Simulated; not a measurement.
Lv, 116 electrons, occupied as [Rn] 5f14 6d10 7s2 7p4 (a chosen configuration; the ground configuration is not known). Method: scalar-relativistic Kohn-Sham, RPBE, spin-unpolarised, spherical densities, finite nucleus; Fermi nuclear charge, rms radius 6.12 fm (estimated from 0.836 A^(1/3) + 0.57 fm); computed with a radial shooting solver on a logarithmic mesh with Libxc functionals.

Local quantities along the radius. ELF = 1/(1 + alpha^2) is the electron localisation function; alpha = (tau - tau_W)/tau_unif compares the Pauli kinetic energy density with that of the uniform gas. tau is taken from the large components.

```
   r/bohr * ELF (the largest magnitude, 1, reaches the edge; | marks zero)
0.0007001 |                                                      *
0.0009642 |                                                      *
 0.001328 |                                                      *
 0.001829 |                                                      *
 0.002498 |                                                      *
  0.00344 |                                                     *
 0.004738 |                                                    *
 0.006524 |                                             *
 0.008985 |                            *
  0.01237 |                 *
  0.01704 |                         *
  0.02347 |                                       *
  0.03232 |                                       *
   0.0445 |                       *
  0.06129 |                      *
  0.08372 |                                     *
   0.1153 |                           *
   0.1588 |                     *
   0.2187 |                                     *
   0.3011 |                     *
   0.4147 |                          *
   0.5711 |                                 *
   0.7865 |                       *
    1.083 |                             *
    1.492 |                           *
    2.038 |                       *
    2.806 |                         *
    3.864 |                        *
    5.322 |          *
    7.329 |*
    10.09 *
```

On this mesh the ELF has minima near r = 0.012, 0.052, 0.14, 0.35, 0.79 bohr, which separate the shells, and maxima near 0.028 (0.76), 0.084 (0.68), 0.22 (0.70), 0.49 (0.64), 1.3 (0.56), 3.3 (0.48).

Self-consistent cycle (total energy in hartree, residual of the potential): 1: -51650.91083, 2e+01; 2: -51652.91731, 1e+01; 3: -51647.88806, 2e+00; 4: -51646.69150, 2e-01; 5: -51646.68201, 2e-02; 6: -51646.69211, 3e-03; 7: -51646.69266, 4e-04; 8: -51646.69275, 3e-04; 9: -51646.69275, 9e-05; 10: -51646.69275, 2e-05; 11: -51646.69275, 8e-07; 12: -51646.69275, 1e-07; 13: -51646.69275, 5e-08; 14: -51646.69275, 2e-09.

The run behind this took 0.22 s (wall time) on one thread (processor not recorded).
